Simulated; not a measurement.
# A correction line for B2PLYP/def2-TZVPP: atomisation energy

The atomisation energy (no zero-point term) in kJ/mol of 8 P-containing molecules: x at B2PLYP/def2-TZVPP, y at CCSD(T)/CBS estimate. Shapes, held fixed at every level: PBE0-D4/def2-TZVP. Flexible molecules stand in one conformer, not always the lowest. Programs: an electronic-structure code.

| molecule | x (kJ/mol) | y (kJ/mol) |
| --- | --- | --- |
| PH(SiH3)2 | 2777 | 2826 |
| AlH(CH3)2(PH3) | 4461 | 4515 |
| P(CH3)3 (trimethylphosphine) | 4718 | 4761 |
| BH(CH3)2(PH3) | 4763 | ? |
| P(CH3)3S (trimethylphosphine sulfide) | 5068 | 5129 |
| C3H10NP (SMILES CP(C)(C)=N) | 5430 | 5484 |
| P(BH3)(CH3)3 | 6057 | 6104 |
| C10H23P (SMILES CCP(C(C)(C)C)C(C)(C)C) | 13205 | 13359 |

**Question.** Fit y = c + s·x to the known rows and predict y for BH(CH3)2(PH3).

**Answer.** 
1. Means of the 7 rows: x = 5959.43, y = 6025.4.
2. Σ(Δx)² = 67497050, Σ(Δx·Δy) = 68244252, so the slope is 68244252/67497050 = 1.0111.
3. Intercept: 6025.4 − (1.0111) × 5959.43 = -0.2. The largest residual of the fit is 20.
4. BH(CH3)2(PH3): -0.2 + 1.0111 × 4763 = 4816 kJ/mol.

CCSD(T)/CBS estimate gives 4796 kJ/mol, so the prediction is off by +20 kJ/mol, within the largest residual. Uncorrected, B2PLYP/def2-TZVPP misses it by -33 kJ/mol, and the other rows by 66 on average. The line overshoots: the miss goes from -33 to +20. C10H23P lies far out in x and weighs most in the slope. Left out in turn, the other rows are missed by 25 kJ/mol on average, so much of the error is systematic among these molecules. The CBS estimate extrapolates MP2 from def2-TZVPP and def2-QZVPP and adds CCSD(T) − MP2 in the triple-zeta set, cores frozen.

Time and hardware: 8 of the runs behind this (inputs of 10 to 34 atoms) needed 5.5 to 10 s of wall time each (median 7.5 s), on 2 to 11 threads of various AMD EPYC, Arm Neoverse and Intel Xeon processors (where recorded), plus one NVIDIA H100 GPU for 2 of the runs. Launch command of the longest: `dft run in.yaml --threads 2 --pin off --events-out ev --progress --plain --max-ram 32768MiB --backend cuda --devices 0, --max-vram 18GiB`. Some hosts and some GPUs were shared, so the times are rough. The program was a development build.
